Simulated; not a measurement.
Ionisation ladder of radon, from Rn XXIII to Rn XLIV. Each ion is in the ground configuration listed by NIST, and IE = E(next ion) - E(this ion). Calculated with a radial shooting solver on a logarithmic mesh with Libxc functionals: scalar-relativistic Kohn-Sham, PBE, spin-polarised, spherical densities, finite nucleus; open shells are filled with parallel spins first (spin-orbit coupling, left out, can overturn this in heavy ions); Fermi nuclear charge, rms radius 5.6915 fm.

| species | configuration | E (hartree) | IE, Delta-SCF (eV) | IE, NIST (eV) | kind | error (eV) |
|---|---|---|---|---|---|---|
| Rn XXIII | [Kr] 4d10 4f14 5s2 5p2 | -23359.8646 | 603.67 | 640 | theory | -36.3 |
| Rn XXIV | [Kr] 4d10 4f14 5s2 5p1 | -23337.6803 | 632.03 | 680 | theory | -48.0 |
| Rn XXV | [Kr] 4d10 4f14 5s2 | -23314.4534 | 750.78 | 760 | theory | -9.2 |
| Rn XXVI | [Kr] 4d10 4f14 5s1 | -23286.8629 | 784.53 | 800 | theory | -15.5 |
| Rn XXVII | [Kr] 4d10 4f14 | -23258.0319 | 902.85 | 850 | theory | +52.8 |
| Rn XXVIII | [Kr] 4d10 4f13 | -23224.8530 | 956.95 | 920 | theory | +37.0 |
| Rn XXIX | [Kr] 4d10 4f12 | -23189.6856 | 1012.1 | 980 | theory | +32.1 |
| Rn XXX | [Kr] 4d10 4f11 | -23152.4905 | 1068.3 | 1050 | theory | +18.3 |
| Rn XXXI | [Kr] 4d10 4f10 | -23113.2295 | 1125.6 | 1110 | theory | +15.6 |
| Rn XXXII | [Kr] 4d10 4f9 | -23071.8653 | 1183.8 | 1180 | theory | +3.8 |
| Rn XXXIII | [Kr] 4d10 4f8 | -23028.3616 | 1243.0 | 1250 | theory | -7.0 |
| Rn XXXIV | [Kr] 4d10 4f7 | -22982.6832 | 1318.1 | 1310 | theory | +8.1 |
| Rn XXXV | [Kr] 4d10 4f6 | -22934.2453 | 1380.2 | 1390 | theory | -9.8 |
| Rn XXXVI | [Kr] 4d10 4f5 | -22883.5241 | 1443.3 | 1460 | theory | -16.7 |
| Rn XXXVII | [Kr] 4d10 4f4 | -22830.4837 | 1507.4 | 1520 | theory | -12.6 |
| Rn XXXVIII | [Kr] 4d10 4f3 | -22775.0888 | 1572.4 | 1590 | theory | -17.6 |
| Rn XXXIX | [Kr] 4d10 4f2 | -22717.3050 | 1638.3 | 1660 | theory | -21.7 |
| Rn XL | [Kr] 4d10 4f1 | -22657.0989 | 1705.1 | 1720 | theory | -14.9 |
| Rn XLI | [Kr] 4d10 | -22594.4379 | 2049.8 | 2033 | theory | +16.8 |
| Rn XLII | [Kr] 4d9 | -22519.1107 | 2113.0 | 2094 | theory | +19.0 |
| Rn XLIII | [Kr] 4d8 | -22441.4582 | 2176.7 | 2158 | theory | +18.7 |
| Rn XLIV | [Kr] 4d7 | -22361.4666 | 2240.7 | 2227 | theory | +13.7 |

Reference values: NIST Atomic Spectra Database (exp. = measured, semi-emp. = semi-empirical, theory = theoretical value adopted there). The ionisation energy per charge of the ion left behind rises most, in proportion, at Rn XLI ([Kr] 4d10), from 42.627 to 49.994 eV. Open shells are spherical and high-spin; term and fine-structure splittings are not resolved. Spin-orbit splitting is averaged out at the scalar-relativistic level.

Cost: 23 timed runs behind this took 0.17 to 0.25 s of wall time each (median 0.2 s), on one thread (processor not recorded).
